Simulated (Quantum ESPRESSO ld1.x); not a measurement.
Results of a calculation; reference values are marked as such.
U2+, 90 electrons, occupied as [Rn] 5f4. Code: ld1.x of Quantum ESPRESSO 7.5. Model: scalar-relativistic Kohn-Sham, BLYP, spin-unpolarised, spherical densities, point nucleus.

Unscreened Slater integrals over Kohn-Sham orbitals (hartree).

integral      value
F0(5f,5f)   0.59529
F2(5f,5f)   0.28525
F4(5f,5f)   0.18247
F6(5f,5f)   0.13260
F0(5f,6p)   0.52444
F2(5f,6p)   0.24418
G2(5f,6p)   0.18371
G4(5f,6p)   0.13117
F0(5f,6s)   0.59649
G3(5f,6s)   0.20047
F0(5f,5d)   0.73405
F2(5f,5d)   0.32477
F4(5f,5d)   0.20315
G1(5f,5d)   0.37026
G3(5f,5d)   0.22690
G5(5f,5d)   0.16119
F0(6p,6p)   0.48914
F2(6p,6p)   0.26714
F0(6p,6s)   0.53582
G1(6p,6s)   0.33232
F0(6p,5d)   0.59879
F2(6p,5d)   0.19654
G1(6p,5d)  0.058552
G3(6p,5d)  0.055424
F0(6s,6s)   0.60596
F0(6s,5d)   0.71440
G2(6s,5d)   0.12495
F0(5d,5d)    1.0147
F2(5d,5d)   0.53756
F4(5d,5d)   0.36579

Derived for the open shells (J is the average intra-shell exchange parameter used in DFT+U). 5f: F4/F2 = 0.640, F6/F2 = 0.465, J = (286 F2 + 195 F4 + 250 F6)/6435 = 0.02336 hartree.

The run behind this took 0.8 s of wall time on one thread of Intel Xeon at 2.6 GHz. The host was shared with other jobs, which can slow a run.
